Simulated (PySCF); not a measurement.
Species: C8H20BN.
Structure used (PBE0-D3(BJ)/def2-SVP), in Å, numbered top down from 1:
```
atom  x, y, z in Å
C1     4.769   -0.300   -0.799
C2     3.394   -0.683   -0.276
C3     2.264    0.117   -0.908
C4     0.882   -0.268   -0.394
C5     0.621   -0.009    1.100
B6    -0.965    0.364    1.247
N7    -1.474    0.271   -0.344
C8    -2.015   -1.069   -0.623
C9    -2.492    1.279   -0.659
C10   -0.222    0.499   -1.107
H11    4.986    0.764   -0.609
H12    4.845   -0.460   -1.887
H13    5.565   -0.890   -0.321
H14    3.215   -1.759   -0.451
H15    3.361   -0.548    0.818
H16    2.305   -0.008   -2.007
H17    2.429    1.194   -0.717
H18    0.745   -1.344   -0.610
H19    0.937   -0.869    1.711
H20    1.242    0.844    1.423
H21   -1.672   -0.418    1.872
H22   -1.176    1.526    1.579
H23   -2.931   -1.210   -0.038
H24   -1.293   -1.832   -0.314
H25   -2.235   -1.180   -1.698
H26   -3.363    1.123   -0.009
H27   -2.802    1.204   -1.715
H28   -2.084    2.276   -0.458
H29   -0.009    1.578   -1.054
H30   -0.361    0.227   -2.168
```

Theory: PBE0-D3(BJ)/def2-SVP geometry optimisation, gas phase (PySCF 2.14.0).

Take the most abundant isotopes and a rigid rotor. The values belong to one conformer with, in the numbering `[CH3:1][CH2:2][CH2:3][C@H:4]1[CH2:5][BH2-:6][N+:7]([CH3:8])([CH3:9])[CH2:10]1`, C1–C2–C3–C4 180°, C2–C3–C4–C5 64°, C3–C4–C5–B6 147°, C4–C5–B6–N7 0°, C5–B6–N7–C8 94°, B6–N7–C10–C4 41°.

What are A, B and C (cm⁻¹)?

Ia = 162.85, Ib = 855.83, Ic = 887.68 u·Å²; 505379 MHz·u·Å²/I gives 3103, 590.5 and 569.3 MHz, that is A = 0.10352, B = 0.01970, C = 0.01899 cm⁻¹.

Classify the top.

A near-prolate asymmetric top: κ = (2 × 590.5 − 3103 − 569.3)/(3103 − 569.3) = -0.98.

What does the inertial defect say?

Not planar: Δ = Ic − Ia − Ib = -131.00 u·Å². For a rigid frame Δ = −2 Σ m c², so Σ m c² = 65.50 u·Å² lies off the ab plane: 27.43 from hydrogen and 38.07 from heavier atoms. The atom farthest from that plane is 2.04 Å away.

Predict some low-J microwave lines.

The dipole components are |μa| = 0.95 D, |μb| = 4.07 D, |μc| = 1.04 D. Intensities carry the squares of the components, which stand as 0.06 : 1.00 : 0.06 (a : b : c). Some lines, for components of 0.1 D or more:

```tsv
type	branch	J(Ka,Kc)	MHz	lower level (cm⁻¹)
b	R	5(0,5) ← 4(1,4)	3377	0.468
a	R	3(0,3) ← 2(0,2)	3479	0.116
a	R	3(1,2) ← 2(1,1)	3511	0.201
a	R	4(2,3) ← 3(2,2)	4639	0.569
a	R	5(1,5) ← 4(1,4)	5746	0.468
a	R	5(3,2) ← 4(3,1)	5800	1.144
b	R	2(2,1) ← 1(1,0)	9879	0.123
c	R	2(2,0) ← 1(1,0)	9880	0.123
c	R	3(2,1) ← 2(1,1)	11019	0.201
b	R	4(2,3) ← 3(1,2)	12146	0.318
b	Q	5(3,2) ← 5(2,3)	12614	0.917
b	Q	4(3,1) ← 4(2,2)	12616	0.724
c	R	4(3,2) ← 3(2,2)	17257	0.569
b	R	4(3,1) ← 3(2,2)	17257	0.569
b	Q	5(4,2) ← 5(3,3)	17664	1.338
c	R	4(4,1) ← 3(3,1)	22304	0.990
c	R	5(4,2) ← 4(3,2)	23464	1.144
c	R	5(5,0) ← 4(4,0)	28510	1.734
```

Estimate the classical rotational partition function at 10 K, 50 K and 100 K.

Point group C1, symmetry number σ = 1; q = (√π/σ)·√((kT/h)³/(ABC)), k/h = 20836.6 MHz/K: 5220 at 10 K, 58400 at 50 K, 165000 at 100 K.

Whether it is a minimum is left open (no frequencies). Zero-point vibration and centrifugal distortion are left out. A rigid rotor knows nothing of internal rotation, which can split or shift real lines. Quadrupole hyperfine structure (11B, 14N) is left out.

Time and hardware: the PBE0-D3(BJ)/def2-SVP geometry optimisation behind this (30 atoms in its input) took 2.5 min of wall time on one thread of Arm Neoverse V2, with a peak memory of 1 GiB. The host was shared, so the time is rough.
